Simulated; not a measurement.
`C[Se]C=N` + `[CH3][Ge]([OH])([OH])[Cl]` → `C[O][Ge]([CH3])([OH])[Cl]` + `N=C[SeH]`  (substitution at a C–Se bond)

Program: an electronic-structure code. Geometries: PBE0-D4/def2-TZVP. ΔE: electronic, gas phase. CCSD(T)/CBS adds triple-zeta CCSD(T) − MP2 to the extrapolated MP2 energy (def2 sets, frozen cores). DFT in def2-TZVPP. For Ge, Se outer-core shells are correlated without core-valence functions, which leaves a few kJ/mol of doubt a bond. Scalar relativity is left out up to krypton. One conformer a species, not always the lowest.

`C[Se]C=N`:

```xyz
9

C     0.372    0.142   -1.595
Se   -0.693   -1.038   -0.477
C    -0.330   -0.181    1.174
N    -0.825   -0.609    2.249
H     0.254   -0.216   -2.617
H     1.423    0.089   -1.316
H     0.004    1.164   -1.532
H     0.331    0.689    1.071
H    -0.535   -0.040    3.042
```

`[CH3][Ge]([OH])([OH])[Cl]`:

Z-matrix (Å, degrees):
```
C
Ge 1 1.920
H 1 1.089 2 109.8
H 1 1.090 2 109.4 3 -120.3
H 1 1.090 2 108.9 3 120.0
O 2 1.758 1 108.2 3 175.1
O 2 1.767 1 114.1 3 -64.2
Cl 2 2.164 1 111.5 3 54.6
H 6 0.961 2 112.8 1 168.5
H 7 0.960 2 112.1 1 117.7
```

`C[O][Ge]([CH3])([OH])[Cl]`:

Cartesian coordinates in Å:
```
C -2.059 0.800 0.044
O -1.045 -0.018 0.588
Ge 0.573 -0.006 -0.099
C 1.634 -1.302 0.834
O 0.499 -0.334 -1.833
Cl 1.351 2.007 0.073
H -2.233 0.580 -1.015
H -1.820 1.864 0.150
H -2.980 0.596 0.595
H 1.244 -2.298 0.620
H 1.579 -1.113 1.905
H 2.669 -1.238 0.501
H 0.586 0.464 -2.362
```

`N=C[SeH]`:

Z-matrix (Å, degrees):
```
C
Se 1 1.903
N 1 1.257 2 119.6
H 1 1.094 2 114.0 3 180.0
H 2 1.468 1 94.0 3 -180.0
H 3 1.018 1 111.3 2 -180.0
```

**Question.** Is it downhill or uphill in electronic energy at CCSD(T)/CBS, and by how much? (Best estimate.)

**Answer.** Computed: Uphill: ΔE = +0.58 eV.

**Question.** What do these levels give: PBE0-D4, ωB97X-V, B2PLYP, MP2/def2-TZVPP, SCS-MP2/def2-QZVPP, HF/CBS(def2)? (Best estimate.)

**Answer.** The program gave: PBE0-D4 0.56, ωB97X-V 0.51, B2PLYP 0.55, MP2/def2-TZVPP 0.63, SCS-MP2/def2-QZVPP 0.59, HF/CBS(def2) 0.45 eV.

Largest T1 diagnostic among the species: 0.012.

In def2-TZVPP, CCSD(T) changes the Hartree–Fock value by +0.10 eV (the triples alone add +0.01 eV) and MP2 changes it by +0.18 eV.

Wall-clock times of runs on species here (6 to 13 atoms): PBE0-D4/def2-TZVPP single point (4 runs), 1.5 to 7.5 s each on 2 to 4 threads, plus one NVIDIA H100 GPU for one of the runs; MP2/def2-QZVPP single point (4 runs), 6 to 27 s each on 2 to 4 threads, plus one NVIDIA H100 GPU for one of the runs; PBE0-D4/def2-TZVP relaxation (4 runs), 13 to 51 s each on 2 to 4 threads, plus one NVIDIA H100 GPU for one of the runs; PBE0-D4/def2-TZVP vibrational analysis (3 runs), 45 s to 3.1 min each on 2 to 4 threads. They ran on AMD EPYC 7R13 or Arm Neoverse V2 (where recorded). Some hosts and some GPUs were shared, so the times are rough. The program was a development build.
